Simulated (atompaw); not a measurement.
plutonium: PAW (atompaw) pseudisation with PBEsol, scalar-relativistic reference atom.

Pu (Z = 94), PAW, made with atompaw 4.2.0.5 (PBEsol, scalar-relativistic). Core [Xe] 4f14 5d10, reference 5f5.5 6s2 6p6 6d0.5 7s2 7p0. Waves: 6s (bound): rc 2.35 bohr; 7s (bound): rc 2.65 bohr; 6p (bound): rc 2.15 bohr; 7p (bound, empty): rc 2.85 bohr; 6d (bound): rc 3.00 bohr; 6d channel at 1 Ry: rc 3.00 bohr; 5f (bound): rc 3.00 bohr; 5f channel at 1.4 Ry: rc 3.00 bohr. Local part: ultrasoft scheme with l = 4 at 1 Ry, radius 3.00 bohr. Core correction: smooth core density matched at 1.85 bohr. Augmentation charge: sinc compensation charge, radius 2.35 bohr; PAW radius 3.00 bohr; waves and projectors: custom polynom gramschmidtortho.

Results:

```json
{"Cutoffs needed": "18 Ry and 25 Ry (the cutoffs (Ry, on a coarse ladder) from which the occupation-weighted sum of valence levels, in a spherical-Bessel basis at the reference potential, stays within 10 and 1 mRy of its value at 400 Ry)", "Ghost test": "no extra level below or beside the all-electron valence levels (s, p, d, f tested) (spherical-Bessel basis up to 400 Ry, 20 bohr box)", "Lowest eigenvalue of the overlap operator": "0.47 (p channel)", "Overlap eigenvalues printed by atompaw (projector basis)": "0.0414, 0.452, 0.797, 7.48, 18, 66.1, 415, 3.5e+03", "Share of each valence orbital outside the PAW sphere": "6s 0 %, 7s 76 %, 6p 4 %, 7p 95 %, 6d 52 %, 5f 3 %"}
```

Generation and tests took about 24 s on one core of a shared server CPU.
